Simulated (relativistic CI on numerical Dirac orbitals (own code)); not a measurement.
Hs90+: q coefficients and field-shift factors

Calculated at this level of theory: Dirac-Coulomb-Breit CI, KLI orbitals optimised for each configuration, derivatives by finite differences, unscaled Slater integrals, QED left out (own radial code, finite nucleus).

Configurations in the expansion (outside the closed core [Ne]): 3s2.3p6, 3s2.3p5.3d, 3s.3p6.3d, 3s2.3p5.4s, 3p6.3d2, 3p5.3d3, 3p5.3d2.4s. Double excitations out of closed p, d and f shells are left out; levels of such configurations are missing from the list, as are those of other unlisted configurations, and high levels can miss mixing partners.

With x = (α/α₀)² − 1 an excitation energy changes as ω = ω₀ + qx; K = 2q/ω₀ is the relative enhancement. Terms are leading LS components, so labels can repeat. The field-shift factor is F = δν/δ⟨r²⟩ for the transition from the lowest level.

Lowest level 3s2.3p6 1S_0.

```csv
Level,ω₀ (cm⁻¹),q (cm⁻¹),K,F (GHz/fm²)
3s2.3p5.3d 3P°_0,3201500,416300,0.26,552
3s2.3p5.3d 3P°_1,3367413,420600,0.25,561
3s2.3p5.3d 3F°_3,3376327,383500,0.227,556
3s2.3p5.3d 3D°_2,3443224,406400,0.236,560
3s2.3p5.3d 3F°_4,6887284,4.167e+06,1.21,1310
3s2.3p5.3d 1D°_2,6969831,4.19e+06,1.2,1310
3s2.3p5.3d 3D°_3,7109984,4.193e+06,1.18,1320
3s2.3p5.3d 1P°_1,7493473,4.233e+06,1.13,1300
3s2.3p5.3d 3F°_2,22495447,3.254e+07,2.89,-45000
3s2.3p5.3d 3D°_1,23011945,3.272e+07,2.84,-45200
3s.3p6.3d 3D_1,25932377,3.344e+07,2.58,-236000
3s.3p6.3d 3D_2,26034335,3.347e+07,2.57,-236000
3s2.3p5.3d 3P°_2,26140289,3.64e+07,2.79,-44300
```

At this charge energies of transitions that change n are usually good to better than 1 %, and those within a shell (Δn = 0) to a few per cent.
